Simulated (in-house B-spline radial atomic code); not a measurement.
No⁺. Computed with a B-spline radial atomic code. Model: all-electron spherical atom, spin shells full or empty, radial basis limit, no spin-orbit coupling, Breit or QED, empty-state partial waves extrapolated as (l+1/2)^-4, RPA, G0W0 and static COHSEX of the highest shell as one setting changes (uncorrelated shells keep exact exchange).

Empty levels are discrete states of a finite basis, so the steps are uneven.

Without the two-electron picture change, core correlation of heavy ions comes too large.

Given: element No; charge 1; filled core Rn; hamiltonian one-electron scalar X2C; mean-field start r2SCAN; highest l of empty states 9; nuclear rms radius 5.8989 fm; lowest nl shells left uncorrelated 0; highest mean-field shell 7s up; box radius 23.78 bohr.

Shell: 5f 7 7, 7s 1 0 (electrons up and down).

```
highest empty level kept (hartree)  RPA correlation energy (hartree)  G0W0 level (eV)  G0W0 minus most complete (meV)  COHSEX level (eV)  linearised minus solved G0W0 (meV)
                              1.33                          -0.42247          -12.781                           428.4            -13.669                                13.1
                              2.67                          -0.72654          -12.938                           272.3            -13.967                                13.3
                              4.67                           -1.2337          -13.029                           180.6             -14.13                                13.6
                                 8                                 ?                ?                               ?                  ?                                   ?
                             13.33                           -2.4063          -13.127                            82.6            -14.375                                14.1
                                24                            -3.045          -13.158                            52.1            -14.462                                14.2
                                40                           -3.7042          -13.175                            34.8            -14.508                                14.3
                                80                           -4.6927          -13.194                              16            -14.555                                14.4
                               160                            -6.072          -13.203                             7.2             -14.58                                14.5
                            333.33                                 ?                ?                               ?                  ?                                   ?
                               800                           -8.1693          -13.209                             1.1            -14.598                                14.5
                            2666.7                           -9.0719           -13.21                               0            -14.602                                14.5
```

Q: What follows for highest empty level kept = 8?

A: RPA correlation energy -1.7532 hartree; G0W0 level -13.083 eV; G0W0 minus most complete 127 meV; COHSEX level -14.254 eV; linearised minus solved G0W0 13.8 meV.

Q: What follows for highest empty level kept = 333.33?

A: RPA correlation energy -7.2782 hartree; G0W0 level -13.207 eV; G0W0 minus most complete 2.9 meV; COHSEX level -14.592 eV; linearised minus solved G0W0 14.5 meV.

Timing: 11 timed runs behind this needed 3.3 to 10 s of wall time each (median 5.9 s), on one thread of Intel Xeon Platinum 8488C (Sapphire Rapids). The hosts were shared with other jobs, which can slow a run.
